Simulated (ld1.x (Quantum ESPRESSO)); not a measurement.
# Pseudopotential generation for promethium: RRKJ, PBE, scalar-relativistic.

```json
{
 "Element": "promethium (Pm)",
 "Generator": "ld1.x (Quantum ESPRESSO) 7.5",
 "Type": "norm-conserving RRKJ (Kleinman–Bylander form)",
 "Functional": "PBE",
 "Relativity": "scalar-relativistic",
 "Frozen core": "[Kr] 4d10",
 "Valence charge": "15",
 "Reference configuration": "4f4 5s2 5p6 5d1 6s2 6p0",
 "Partial waves": "5p (bound): rc 2.15 bohr; 5d (bound): rc 2.65 bohr; 4f (bound): rc 1.05 bohr; 5s (bound): rc 2.10 bohr",
 "Local potential": "the s channel",
 "Core correction": "a·sin(br)/r model core inside 1.22 bohr",
 "rho0": "0.005"
}
```

Occupied shells without a wave of their own: 6s. They enter only through the test configuration that unscreens the potential, and ld1.x also counts them in the model core charge.

All-electron outer shells of the reference configuration (PBE, scalar-relativistic, ld1.x):

```tsv
shell	level (eV)	outermost node (bohr)	outermost maximum (bohr)
4p	-243.54	0.31	0.58
4d	-129.31	0.29	0.60
5s	-45.21	0.70	1.27
5p	-25.34	0.75	1.44
4f	-7.48	–	0.62
6s	-3.93	1.70	3.54
5d	-2.84	0.85	2.04
6p	-1.34	2.03	4.72
```

Calculated quality:

- Cutoffs needed: 200 Ry and 300 Ry (the cutoffs (Ry, on a coarse ladder) from which the occupation-weighted sum of valence levels, in a spherical-Bessel basis at the reference potential, stays within 10 and 1 mRy of its value at 400 Ry)
- Ghost test: no extra level below or beside the all-electron valence levels (p, d, f, s tested) (spherical-Bessel basis up to 400 Ry, 20 bohr box)
- Largest excitation error: -2332 meV (all-electron minus pseudo) for 4f5 5s2 5p6 5d0 6s0 6p0, out of 7 test configurations

The potential misses its own reference levels by up to 0.6 eV. ld1.x takes every shell without a wave as core, so the model core holds the 6s electrons as well and exchange and correlation see them twice. This cancels in the reference configuration, but the file is broken for other ones, and its errors say nothing about a proper core correction.

Generation and tests took about 2.8 s on one core of a shared server CPU.
